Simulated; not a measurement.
`C[CH2][Sn][CH3]` + `CCC(C)Br` → `[CH3][Sn][Br]` + `CCC(C)CC`  (formal exchange of groups at the Sn–C bond)

Gas-phase electronic energies from the program, PBE0-D4/def2-TZVP geometries. CCSD(T)/CBS is the MP2 limit (def2-TZVPP, def2-QZVPP) plus CCSD(T) − MP2 in def2-TZVPP, frozen cores. DFT in def2-TZVPP. B3LYP here is the variant with VWN-RPA as its local correlation; programs differ in this. def2 core potentials past Kr. For Br, Sn outer-core shells are correlated without core-valence functions, which leaves a few kJ/mol of doubt a bond. Scalar relativity is left out up to krypton. One conformer a species, not always the lowest.

```
             level  ΔE (kJ/mol)  difference from CCSD(T)/CBS
            PBE-D4       -184.5                          2.1
         r2SCAN-D4       -191.8                         -5.2
           PBE0-D4       -191.3                         -4.7
          B3LYP-D4       -190.7                         -4.1
           ωB97X-V       -191.8                         -5.2
            B2PLYP       -188.8                         -2.2
            r2SCAN       -191.3                         -4.7
              PBE0       -191.6                         -5.0
             B3LYP       -192.1                         -5.5
   CCSD/def2-TZVPP       -184.1                          2.5
     HF/def2-QZVPP       -208.0                        -21.4
    MP2/def2-QZVPP       -184.9                          1.7
SCS-MP2/def2-QZVPP       -185.5                          1.1
      HF/CBS(def2)       -208.1                        -21.5
     MP2/CBS(def2)       -187.4                         -0.8
    CCSD/CBS(def2)       -190.6                         -4.0
       CCSD(T)/CBS       -186.6                            0
```

Largest T1 diagnostic among the species: 0.013.

From PBE to PBE0 (25 % exact exchange), in def2-TZVPP and without D4, ΔE moves by −6.8 kJ/mol. In def2-TZVPP, CCSD(T) changes the Hartree–Fock value by +27.2 kJ/mol (the triples alone add +4.0 kJ/mol) and MP2 changes it by +26.3 kJ/mol.

CCSD(T)/CBS has its own doubt, a few kJ/mol and more with outer-core shells, so smaller differences from it don't rank the levels.

Wall times of runs on species here (6 to 20 atoms): PBE0-D4/def2-TZVPP single point (4 runs), 1.6 to 4.4 s each on 2 to 4 threads, plus one NVIDIA H100 GPU for 2 of the runs; r2SCAN-D4/def2-TZVPP single point (4 runs), 2.5 to 5.5 s each on 2 to 4 threads, plus one NVIDIA H100 GPU for 2 of the runs; MP2/def2-QZVPP single point (4 runs), 9 to 23 s each on 2 to 4 threads, plus one NVIDIA H100 GPU for 2 of the runs; PBE0-D4/def2-TZVP vibrational analysis (3 runs), 57 s to 2.5 min each on 2 to 4 threads, plus one NVIDIA H100 GPU for one of the runs. They ran on AMD EPYC 7R13 or Arm Neoverse V2 (where recorded). Some hosts and some GPUs were shared with other jobs. The program was a development build.
